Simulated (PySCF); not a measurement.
# Electron correlation in Po³⁺ (polonium, charge +3)

[Xe] 4f14 5d10 6s2 6p1, 2P determinant. Computed with PySCF 2.14 in aug-cc-pwCVTZ-DK3, with the spin-free X2C one-electron Hamiltonian (Gaussian nucleus). Frozen: [Kr] 4d10 4f14; 21 electrons correlated.

MP2 pair energies summed by pair of shells (mhartree):

| pair | energy | share (%) |
| --- | --- | --- |
| 5d-5d | -286.21 | 43.7 |
| 5p-5d | -111.95 | 17.1 |
| 5d-6s | -108.57 | 16.6 |
| 5p-5p | -32.22 | 4.9 |
| 5d-6p | -29.05 | 4.4 |
| 5s-5d | -20.29 | 3.1 |
| 6s-6s | -17.00 | 2.6 |
| 5s-5p | -14.56 | 2.2 |
| 6s-6p | -13.83 | 2.1 |
| 5p-6s | -13.72 | 2.1 |
| 5p-6p | -3.53 | 0.5 |
| 5s-5s | -2.67 | 0.4 |
| 5s-6s | -1.33 | 0.2 |
| 5s-6p | -0.36 | 0.1 |

Total MP2 correlation energy: -655.29 mhartree.

Same-spin part -226.82 and opposite-spin part -428.48 mhartree; SCS-MP2 scales them by 1/3 and 6/5 to -589.78 mhartree.
